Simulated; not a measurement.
Reactions of `[SiH3][SnH]([Cl])[Cl]`.

Calculated with an electronic-structure code (gas phase, PBE0-D4/def2-TZVP geometries, no zero-point term in ΔE). CCSD(T)/CBS adds triple-zeta CCSD(T) − MP2 to the extrapolated MP2 energy (def2 sets, frozen cores). This one scheme is used for every species. Functionals use def2-TZVPP. B3LYP here is the variant with VWN-RPA as its local correlation; programs differ in this. Elements past krypton have def2 core potentials. For Sn outer-core shells are correlated without core-valence functions, which leaves a few kJ/mol of doubt a bond. Each species was taken in one conformer, which may not be the lowest.

```
                                                                                                     reaction  B3LYP-D4 (kJ/mol)  HF/CBS(def2) (kJ/mol)  B2PLYP (kJ/mol)
                                 `[SiH3][SnH]([Cl])[Cl]` + `OC1=CS1` → `[SiH3]C1=CS1` + `[OH][SnH]([Cl])[Cl]`                -85                   -102              -95
                  `[SiH3][SnH]([Cl])[Cl]` + `[CH3][SnH2][CH3]` → `[Cl][SnH2][Cl]` + `[CH3][SnH]([CH3])[SiH3]`                 12                     11               10
                                   `[SiH3][SnH]([Cl])[Cl]` + `S[SiH2]S` → `[SiH3]S[SiH2]S` + `[Cl][SnH2][Cl]`                -22                    -27              -23
                                   `[SiH3][SnH]([Cl])[Cl]` + `CB(O)S` → `[SH][SnH]([Cl])[Cl]` + `CB(O)[SiH3]`                 69                     68               70
`[SiH3][SnH]([Cl])[Cl]` + `C#[C][Sn]([Cl])([Cl])[Cl]` → `C#[C][SnH]([Cl])[Cl]` + `[SiH3][Sn]([Cl])([Cl])[Cl]`                -15                    -13              -14
                      `[SiH3][SnH]([Cl])[Cl]` + `C[O][AlH][NH2]` → `C[O][SnH]([Cl])[Cl]` + `[NH2][AlH][SiH3]`                138                    146              138
                                             `[SiH3][SnH]([Cl])[Cl]` + `NCN` → `NCN[SiH3]` + `[Cl][SnH2][Cl]`                 -6                    -24              -10
                                 `[SiH3][SnH]([Cl])[Cl]` + `CNC(O)F` → `C[NH][SnH]([Cl])[Cl]` + `OC(F)[SiH3]`                 46                     52               45
                                                 `[SiH3][SnH]([Cl])[Cl]` + H–F → `[F][SnH]([SiH3])[Cl]` + HCl                 32                     32               30
                                          `[SiH3][SnH]([Cl])[Cl]` + `CCF` → `[CH3][SnH]([SiH3])[Cl]` + `FCCl`                137                    155              135
```

(1) Give the CCSD(T)/CBS values in the same order. (An estimate is asked.)

Largest T1 diagnostic: 0.013, for `CB(O)[SiH3]`.

Answers

(1) The program gave: -102, 9, -25, 68, -12, 131, -6, 41, 39, 133 kJ/mol.

Wall times of runs on species here (2 to 14 atoms): PBE0-D4/def2-TZVPP single point (29 runs), 0.15 to 12 s each on 2 to 4 threads, plus one NVIDIA H100 GPU for one of the runs; B3LYP-D4/def2-TZVPP single point (29 runs), 0.25 to 14 s each on 2 to 4 threads, plus one NVIDIA H100 GPU for one of the runs; PBE0-D4/def2-TZVP relaxation (28 runs), 0.65 to 83 s each on 2 to 4 threads, plus one NVIDIA H100 GPU for 2 of the runs; CCSD(T)/def2-TZVPP single point (29 runs), 0.25 s to 5.2 min each on 2 to 4 threads, plus one NVIDIA H100 GPU for 4 of the runs; PBE0-D4/def2-TZVP vibrational analysis (23 runs), 1.2 s to 3.1 min each on 2 to 4 threads, plus one NVIDIA H100 GPU for one of the runs. They ran on various AMD EPYC, Arm Neoverse and Intel Xeon processors (where recorded). Some hosts and some GPUs were shared with other jobs. The program was a development build.
